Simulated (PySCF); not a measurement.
Orbital gap (eV) of eight silicon and germanium compounds: PBE beside PBE0, computed with PySCF for isolated molecules in the bases named; differences from unrounded values. The eight are the first of their class met in an unordered collection, after screening for sound electronic states; none was chosen by its value. Each molecule has one DFT geometry for both levels.

| molecule | basis | PBE0 | PBE | difference |
|---|---|---|---|---|
| Si(H)2(Et)(NH2) (C₂H₉NSi), SMILES [SiH2](N)CC | def2-TZVP | 7.82 | 5.59 | -2.23 |
| C2H9FSi2, SMILES CC[SiH2][SiH2]F | def2-TZVP | 7.45 | 5.40 | -2.05 |
| FH4NO2Si, SMILES N[Si](O)(O)F | def2-TZVP | 8.54 | 6.10 | -2.44 |
| C4H9NSi, SMILES C#CCC[SiH2]N | def2-TZVP | 7.61 | 5.44 | -2.17 |
| CH₅Cl₂NSi, SMILES CN[SiH](Cl)Cl | def2-TZVP | 7.83 | 5.52 | -2.31 |
| Si(NH2)4 (H8N4Si), SMILES N[Si](N)(N)N | def2-TZVP | 7.54 | 5.25 | -2.29 |
| C₃H₁₀ClNSi, SMILES Cl[Si@H](C)N(C)C | def2-TZVP | 7.76 | 5.64 | -2.11 |
| C3H12Si3, SMILES [SiH2]1[C@H](C[SiH2]1)C[SiH3] | def2-TZVP | 7.14 | 5.27 | -1.87 |

PBE lies below PBE0 in 8 and above it in 0 of the eight; the mean signed difference is -2.18 and the largest -2.44 eV.
